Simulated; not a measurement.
Conformers of C4H6S (SMILES C=CSC=C), B3LYP-D3(BJ)/def2-TZVP minima from an xTB search, which can miss the lowest.
Conformer 1 (charge 0, multiplicity 1, Z-matrix in Å and degrees):
```
C
C 1 1.3283
H 2 1.0822 1 120.54
H 2 1.0824 3 117.45 1 179.08
H 1 1.0846 2 121.65 3 -1.85
S 1 1.7550 5 115.00 2 -175.22
C 6 1.7535 1 102.66 5 -40.70
C 7 1.3299 6 128.36 1 -14.71
H 8 1.0812 7 122.70 6 -1.91
H 8 1.0816 9 117.25 7 179.48
H 7 1.0842 8 120.77 9 178.22
```
Conformer 2 (charge 0, multiplicity 1):
| atom | x (Å) | y (Å) | z (Å) |
|---|---|---|---|
| C | 2.6265 | -0.1984 | -0.3109 |
| C | 1.3369 | -0.2776 | -0.0003 |
| S | 0.0673 | 0.5692 | -0.8650 |
| C | -1.3615 | 0.0688 | 0.0206 |
| C | -2.5970 | 0.4482 | -0.2886 |
| H | 3.3595 | -0.7479 | 0.2630 |
| H | 2.9894 | 0.4053 | -1.1329 |
| H | 0.9965 | -0.8892 | 0.8273 |
| H | -1.1709 | -0.5857 | 0.8633 |
| H | -2.8113 | 1.1009 | -1.1251 |
| H | -3.4354 | 0.1065 | 0.3021 |

Correlated levels freeze the cores. MP2 and its Hartree–Fock in cc-pV(Q+d)Z are density fitted.

Programs: an electronic-structure code.

The energy of conformer 2 above conformer 1 is E(conformer 2) − E(conformer 1). Total energies (hartree):

| level | conformer 2 | conformer 1 |
|---|---|---|
| HF/cc-pV(T+d)Z | -552.5136764 | -552.5149564 |
| MP2/cc-pV(T+d)Z | -553.3379047 | -553.3399809 |
| HF/cc-pV(Q+d)Z | -552.5271292 | -552.5284735 |
| MP2/cc-pV(Q+d)Z | -553.4069102 | -553.4090316 |
| CCSD(T)/cc-pV(T+d)Z | -553.4266368 | -553.4283834 |

### Question
Work out the energy of conformer 2 above conformer 1 at the basis-set limit: extrapolate the MP2 correlation part as X⁻³, take Hartree–Fock from the larger set, and add the CCSD(T) − MP2 difference of cc-pV(T+d)Z.

### Answer

1. Differences (1 hartree = 627.509 kcal/mol): HF/cc-pV(T+d)Z 0.803; MP2/cc-pV(T+d)Z 1.303; HF/cc-pV(Q+d)Z 0.844; MP2/cc-pV(Q+d)Z 1.331; CCSD(T)/cc-pV(T+d)Z 1.096.
2. Correlation parts, MP2 less HF: 0.500 in cc-pV(T+d)Z (X = 3), 0.488 in cc-pV(Q+d)Z (X = 4).
3. Limit (4³·(0.488) − 3³·(0.500))/(4³ − 3³) = 0.479; with HF/cc-pV(Q+d)Z it gives 1.322.
4. CCSD(T) less MP2 in cc-pV(T+d)Z: -0.207.
Result: 1.12 kcal/mol, against 1.30 at MP2/cc-pV(T+d)Z. It is an estimate of this method's limit, not of the exact value.
